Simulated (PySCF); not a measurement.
Isomers of C2H2ClF. Gas-phase values, no solvent. Strings in code marks are SMILES.

The four lowest singlet excitations (Tamm–Dancoff). All values below come from PySCF 2.14.0 with PBE-D3(BJ)/def2-TZVP // PBE0-D4/def2-TZVP. Excitations are Tamm–Dancoff values on a coarser integration grid. The basis has no diffuse functions, so Rydberg states are missing or too high.

```tsv
state	energy (eV)	wavelength (nm)	oscillator strength
S1	6.38	194	0.001
S2	7.06	176	0.000
S3	7.21	172	0.321
S4	7.65	162	0.007
```

### Question
Identify which member gives these states.
A. `C=C(F)Cl`
B. `F/C=C/Cl`
C. `F/C=C\Cl`

### Answer
A, `C=C(F)Cl`
